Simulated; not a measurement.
Results at the PBE0-D4/def2-TZVP geometry: LUMO energy (PBE0/def2-TZVPP) -0.31 eV; size of the dipole moment (PBE/def2-TZVPP) 1.10 D; HOMO–LUMO gap (ωB97M-V/def2-TZVPP) 11.11 eV.

Question: Which molecule gave them?
A. `OB[SiH]1C[SiH2]1`
B. `OCB1[SiH2][SiH2]1`
C. `B1C[SiH2][SiH2]O1`
D. `CC(C)=C(C)O`

Answer: C. The others give `CC(C)=C(C)O`: 0.94, 1.03, 10.52; `OB[SiH]1C[SiH2]1`: -1.29, 1.69, 8.85; `OCB1[SiH2][SiH2]1`: -1.90, 1.51, 8.67.

Wall time of a run on species here: PBE0-D4/def2-TZVP vibrational analysis, 2.3 min. It ran on one NVIDIA H100 GPU, with 2 threads of AMD EPYC 7R13. Shared host and GPU; development build.
